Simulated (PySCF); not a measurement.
The PySCF input:
```python
from pyscf import gto, scf

mol = gto.M(
    atom='''
Si   -0.042136   -0.020125    0.716169
F     2.165551   -1.333857   -1.492344
F    -1.118812    0.781282   -0.603259
''',
    basis='6-311g**',
    charge=-1,
    spin=1,
    verbose=4,
)

mf = scf.UHF(mol)
mf.kernel()
mo_i, mo_e, stable_i, stable_e = mf.stability(internal=True, external=True, return_status=True, nroots=6, tol=1e-6)
print('internally stable:', stable_i, ' externally stable:', stable_e)
if not stable_i:
    umf = mf.copy()
    umf.scf_summary = {}
    umf.kernel(umf.make_rdm1(mo_i, mf.mo_occ))
```

Question: What does this run give for the nuclear repulsion energy, <S^2>, Mulliken (on the basis functions themselves) charges in atom order, total energy, HOMO energy?

Answer: 
| Item | Result |
|---|---|
| nuclear repulsion energy | 65.8061 Eh |
| <S^2> | 0.766 |
| Mulliken (on the basis functions themselves) charges in atom order | Si1 0.55, F2 -0.90, F3 -0.64 |
| total energy | -487.7997 Eh |
| HOMO energy | -4.16 eV |

These values belong to the state on which the SCF converged, which isn't shown to be the lowest.
